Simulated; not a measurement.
Results of a calculation; reference values are marked as such.
Q: Isoelectronic series with 34 electrons, all held in the configuration [Ar] 3d10 4s2 4p4, which need not be the ground one along the series. Code: a radial shooting solver on a logarithmic mesh with Libxc functionals. Model: scalar-relativistic Kohn-Sham, PBE, spin-polarised, spherical densities, finite nucleus; open shells are filled with parallel spins first (spin-orbit coupling, left out, can overturn this in heavy ions); Fermi nuclear charge, rms radius of each element as measured or else 0.836 A^(1/3) + 0.57 fm. Total energies (hartree) and mean radii <r> (bohr):

ion,E (hartree),4p down,4p up
Am61+,-27251.4588,0.2888,0.2887
Cm62+,-27947.1640,0.2846,0.2845
Bk63+,-28654.4893,0.2805,0.2805
Cf64+,-29373.9745,0.2766,0.2765
Es65+,-30106.2196,0.2727,0.2727
Fm66+,-30851.0735,0.2690,0.2689
Md67+,-31609.2965,0.2653,0.2652
No68+,-32380.9347,0.2617,0.2617
Lr69+,-33165.7755,0.2582,0.2581
Rf70+,-33965.0922,0.2548,0.2547
Db71+,-34778.7475,0.2514,0.2514
Bh73+,-36450.4547,0.2450,0.2449
Hs74+,-37309.5108,0.2418,0.2418

Estimate the row of Sg72+.

A: E (hartree) -35607.0822; 4p down 0.2482; 4p up 0.2481.

Time and hardware: 14 timed runs behind this needed 0.16 to 0.18 s of wall time each (median 0.17 s), on one thread (processor not recorded).
